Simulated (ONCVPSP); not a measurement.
## Transferability test, ONCV potential for zirconium (Zr)

ONCVPSP 4.0.1 input, shortened (lines: element, Z, core and valence counts, functional; n l f; lmax; l rc ep ncon nbas qcut; lloc lpopt rc5 dvloc0; l nproj debl; icmod fcfact rcfact), PBEsol, scalar-relativistic:

```
  Zr 40.00    6    4  -116133      upf
    1    0    2.00
    2    0    2.00
    2    1    6.00
    3    0    2.00
    3    1    6.00
    3    2   10.00
    4    0    2.00
    4    1    6.00
    4    2    2.00
    5    0    2.00
    2
    0    2.10    0.00    4    7    7.20
    1    1.40    0.00    3    7    6.00
    2    2.90    0.00    4    9    6.40
    4    5    1.25   -1.00
    0    2    0.90
    1    2    0.60
    2    3    1.60
    1    0.55    0.00
```

In the p channel the program set the typed energies aside and used -1.192, 0.250 Ha.

Energies are relative to the spin-unpolarised reference configuration 4s2 4p6 4d2 5s2; without spin polarisation the order of configurations can differ from experiment. Not all tests gave a result: 1 of 4 tests not solved or not reliable.

```json
{"valence configuration": "4s2 4p6 4d2 5s1", "charge": "+1", "ΔE all-electron (eV)": "7.171", "error AE − PS (meV)": "-1.4"}
{"valence configuration": "4s2 4p6 4d2 5s0", "charge": "+2", "ΔE all-electron (eV)": "20.081", "error AE − PS (meV)": "-6.6"}
{"valence configuration": "4s2 4p6 4d1 5s0", "charge": "+3", "ΔE all-electron (eV)": "42.666", "error AE − PS (meV)": "+11"}
```

Levels in the configuration 4s2 4p6 4d2 5s0:

```csv
level,all-electron (eV),pseudo (eV)
4s,-68.928,-69.004
4p,-46.878,-46.910
4d,-17.266,-17.271
```

Note: no bound ghost flagged; GHOST(+) flagged for s at 122.8 eV.

Run time: the ONCVPSP run behind this needed 4.6 s of wall time on one thread (processor not recorded).
